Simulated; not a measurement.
Isoelectronic series with 14 electrons, all held in the configuration [Ne] 3s2 3p2, which need not be the ground one along the series. Calculated with a radial shooting solver on a logarithmic mesh with Libxc functionals: Dirac Kohn-Sham, LDA (Slater exchange, Perdew-Wang correlation), spin-unpolarised, spherical densities, finite nucleus; open shells are shared between the two j in proportion to 2j + 1; Fermi nuclear charge, rms radius of each element as measured or else 0.836 A^(1/3) + 0.57 fm. Total energies (hartree) and mean radii <r> (bohr):

\begin{tabular}{lrrr}
ion & E (hartree) & 3p3/2 & 3p1/2 \\ \hline
Si & -288.82177 & 2.797 & 2.787 \\
K5+ & -592.22885 & 1.195 & 1.190 \\
Cr10+ & -1009.43034 & 0.7937 & 0.7889 \\
Cu15+ & -1541.79600 & 0.5977 & 0.5924 \\
Se20+ & -2191.33472 & 0.4800 & 0.4742 \\
Ru30+ & -3852.74025 & 0.3443 & 0.3373 \\
In35+ & -4871.53750 & 0.3015 & 0.2939 \\
Xe40+ & -6021.52905 & 0.2679 & 0.2596 \\
Pr45+ & -7308.1338 & 0.2409 & 0.2319 \\
Gd50+ & -8737.7456 & 0.2187 & 0.2089 \\
Tm55+ & -10318.1321 & 0.2001 & 0.1895 \\
W60+ & -12058.4117 & 0.1842 & 0.1728 \\
Au65+ & -13969.7553 & 0.1706 & 0.1583 \\
Po70+ & -16065.4820 & 0.1586 & 0.1455 \\
Ac75+ & -18362.1354 & 0.1482 & 0.1340 \\
Pu80+ & -20879.4360 & 0.1388 & 0.1236 \\
Es85+ & -23645.1152 & 0.1305 & 0.1141 \\
Rf90+ & -26689.4230 & 0.1230 & 0.1054 \\
Mt95+ & -30055.9778 & 0.1162 & 0.09722 \\
Fl100+ & -33799.4996 & 0.1100 & 0.08952 \\
\end{tabular}

Time and hardware: 20 timed runs behind this took 0.05 to 0.07 s of wall time each (median 0.05 s), on one thread (processor not recorded).
